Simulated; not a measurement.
The numbers below are computed, except where a source is named.
Problem. The mean radii <r> (bohr) of the occupied orbitals of an atom or ion are listed with their occupations. Code: a radial shooting solver on a logarithmic mesh with Libxc functionals. Model: Dirac Kohn-Sham, PBEsol, spin-unpolarised, spherical densities, finite nucleus; Fermi nuclear charge, rms radius of each element as measured or else 0.836 A^(1/3) + 0.57 fm.

orbital  occ.      <r>
1s1/2       2  0.01107
2s1/2       2  0.04548
2p1/2       2  0.03593
2p3/2       4  0.04810
3s1/2       2   0.1195
3p1/2       2   0.1111
3p3/2       4   0.1328
3d3/2       4   0.1136
3d5/2       6   0.1197
4s1/2       2   0.2571
4p1/2       2   0.2532
4p3/2       4   0.2938
4d3/2       4   0.2862
4d5/2       6   0.2975
4f5/2       6   0.2782
4f7/2       8   0.2835
5s1/2       2   0.5161
5p1/2       2   0.5283
5p3/2       4   0.6119
5d3/2       4   0.6598
5d5/2       6   0.6872
6s1/2       2    1.115
6p1/2       2    1.222
6p3/2       4    1.496
5f5/2       6   0.8898
5f7/2       8   0.9171
7s1/2       2    3.156
6d3/2       3    2.457

Name the element and its charge. Open shells, if any, fill j = l - 1/2 first.

Solution. Z = 105, dubnium, charge 0: Db in [Rn] 5f14 6d3 7s2. The 1s radius gives Z: for a bare nucleus <r> = (2 gamma + 1)/(2Z) with gamma = sqrt(1 - (Z/c)^2), 0.01088 bohr for Z = 105, and screening makes it slightly larger (0.01107 here). The occupations add up to 105, and the charge is Z minus that.

Cost: the calculation behind this needed 0.22 s of wall time on one thread (processor not recorded).
